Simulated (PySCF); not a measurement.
A series of related molecules.

All values: B3LYP/def2-SVPD (PySCF) at GFN2-xTB geometries, gas phase, one conformer each. Core orbitals are frozen in the response; Δα² is half the sum of the squared differences of the principal polarisabilities.

Question: Rank by HOMO energy, highest first.
A. `CN(C)[SiH2]S`
B. `C(CN(C)[SiH2]S)N`
C. `[H]/N=C\CN(C)[SiH2]S`

Answer: B (-6.04 eV), A (-6.35 eV), C (-6.61 eV).

Question: Rank by dipole moment, lowest first.
A. `[CH3:1][CH2:2][N:3]([CH3:4])[SiH2:5][SH:6]` with C1–C2–N3–C4 -71°, C2–N3–Si5–S6 39°, N3–Si5–S6–H 57°
B. `[CH3:1][N:2]([CH3:3])[SiH2:4][SH:5]` with C1–N2–Si4–S5 -172°, N2–Si4–S5–H 166°
C. `[CH3:1][N:2]([CH2:3][CH2:4][NH2:5])[SiH2:6][SH:7]` with C1–N2–C3–C4 171°, N2–C3–C4–N5 53°, C3–C4–N5–H -170° and 67°, C1–N2–Si6–S7 -21°, N2–Si6–S7–H -172°

Answer: B (1.55 D), A (2.10 D), C (5.58 D).

All values together:

```
              SMILES                     change     formula  μ (D)  HOMO (eV)  LUMO (eV)  α (Å³)  Δα (Å³)  electrons  α per electron (Å³)
        CN(C)[SiH2]S                     parent    C2H9NSSi   1.55      -6.35      -0.04   12.18     3.46         58                0.210
[H]/N=C\CN(C)[SiH2]S   H on C replaced by CH=NH  C3H10N2SSi   2.10      -6.61      -0.63   14.90     4.40         72                0.207
       CCN(C)[SiH2]S     H on C replaced by CH3   C3H11NSSi   2.10      -6.34      -0.06   13.82     3.10         66                0.209
     C=CCN(C)[SiH2]S   H on C replaced by vinyl   C4H11NSSi   2.15      -6.32      -0.37   15.42     4.66         72                0.214
      CN(CCN)[SiH2]S  H on C replaced by CH2NH2  C3H12N2SSi   5.58      -6.04      -0.15   15.44     4.86         74                0.209
```

Conformers: `[CH3:1][N:2]([CH3:3])[SiH2:4][SH:5]` with C1–N2–Si4–S5 -172°, N2–Si4–S5–H 166°; `[H]/[N:5]=[CH:4]\[CH2:3][N:2]([CH3:1])[SiH2:6][SH:7]` with C1–N2–C3–C4 -70°, N2–C3–C4–N5 143°, C1–N2–Si6–S7 172°, N2–Si6–S7–H -65°; `[CH3:1][CH2:2][N:3]([CH3:4])[SiH2:5][SH:6]` with C1–C2–N3–C4 -71°, C2–N3–Si5–S6 39°, N3–Si5–S6–H 57°; `[CH2:1]=[CH:2][CH2:3][N:4]([CH3:5])[SiH2:6][SH:7]` with C1–C2–C3–N4 -119°, C2–C3–N4–C5 -84°, C3–N4–Si6–S7 -23°, N4–Si6–S7–H -54°; `[CH3:1][N:2]([CH2:3][CH2:4][NH2:5])[SiH2:6][SH:7]` with C1–N2–C3–C4 171°, N2–C3–C4–N5 53°, C3–C4–N5–H -170° and 67°, C1–N2–Si6–S7 -21°, N2–Si6–S7–H -172°.

Give the shifts from the parent, `CN(C)[SiH2]S`.

```tsv
SMILES	change in μ (D)	change in HOMO (eV)	change in LUMO (eV)	change in mean α (Å³)
[H]/N=C\CN(C)[SiH2]S	+0.55	-0.26	-0.59	+2.72
CCN(C)[SiH2]S	+0.55	+0.01	-0.02	+1.64
C=CCN(C)[SiH2]S	+0.60	+0.03	-0.33	+3.24
CN(CCN)[SiH2]S	+4.03	+0.31	-0.11	+3.26
```

Run times: 5 timed runs behind this (TDDFT B3LYP/def2-SVPD; inputs of 14 to 19 atoms) took 60 s to 2.2 min of wall time each (median 91 s), on one thread of Intel Xeon at 2.5 GHz. The hosts were shared with other jobs, which can slow a run.
